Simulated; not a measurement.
Values are calculated unless marked as measured or tabulated.
All-electron atom: Sr II in [Ar] 3d10 4s2 4p5.5 5s1 5p0.5 (fractional occupations, a model configuration).

Level of theory: Dirac Kohn-Sham, PBE, spin-unpolarised, spherical densities, finite nucleus; open shells are shared between the two j in proportion to 2j + 1; Fermi nuclear charge, rms radius 4.224 fm (a radial shooting solver on a logarithmic mesh with Libxc functionals).

Energy parts (Ry):
| part | energy |
|---|---|
| total | -6358.18743 |
| kinetic | 6549.45019 |
| electron-nucleus | -15316.12361 |
| Hartree | 2617.99218 |
| exchange-correlation | -209.50619 |

Orbitals (lengths in bohr, moments of r in powers of bohr; r(max) is where P^2 peaks):
orbital      occ.  eigenvalue (Ry)   r(max)
1s1/2           2        -1171.673  0.02553
2s1/2           2        -159.3048   0.1452
2p1/2           2        -145.0469   0.1137
2p3/2           4        -140.0188   0.1171
3s1/2           2        -25.29667   0.4360
3p1/2           2        -20.11842   0.4248
3p3/2           4        -19.34735   0.4338
3d3/2           4        -10.26040   0.3750
3d5/2           6        -10.12578   0.3777
4s1/2           2         -3.71930    1.187
4p1/2     1.83333         -2.42770    1.299
4p3/2     3.66667         -2.33850    1.324
4d3/2           0         -0.64591    1.863
4d5/2           0         -0.63980    1.877
5s1/2           1         -0.69882    3.321
5p1/2    0.166667         -0.46887    4.025
5p3/2    0.333333         -0.45960    4.088
6s1/2           0         -0.22800    7.725

The highest occupied level is 5p3/2 at -6.253 eV. The configuration is held as typed, so some empty levels lie below it. The density falls to 0.001 e/bohr^3 at r = 4.86 bohr. The electron density at the nucleus is 6.099e+04 e/bohr^3. Summed over all electrons, <r^2> = 52.01 bohr^2, which gives a Langevin (diamagnetic) susceptibility term of -41.2 x 10^-6 cm^3/mol.

Cost: the run behind this needed 0.18 s (wall time) on one thread (processor not recorded).
